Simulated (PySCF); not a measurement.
Method: B3LYP-D3(BJ)/def2-TZVP run with PySCF. Gas-phase values, no solvent. One relaxed conformer stands for a flexible species; it need not be the lowest. B3LYP has the VWN-RPA correlation part, as in Gaussian. 

Reference species (SMILES): `C1=N[SiH2][SiH2]1` (neutral, multiplicity 1).

```json
{
 "LUMO": "-1.44 eV",
 "HOMO–LUMO gap": "5.13 eV"
}
```

Changed species: `[SiH2]=CN=[SiH2]` (Si–C–N–Si torsion 180°).

What does the change do to the LUMO and HOMO–LUMO gap?

the LUMO decreases by 0.89 eV, to -2.33 eV; the HOMO–LUMO gap falls by 2.18 eV, to 2.95 eV.
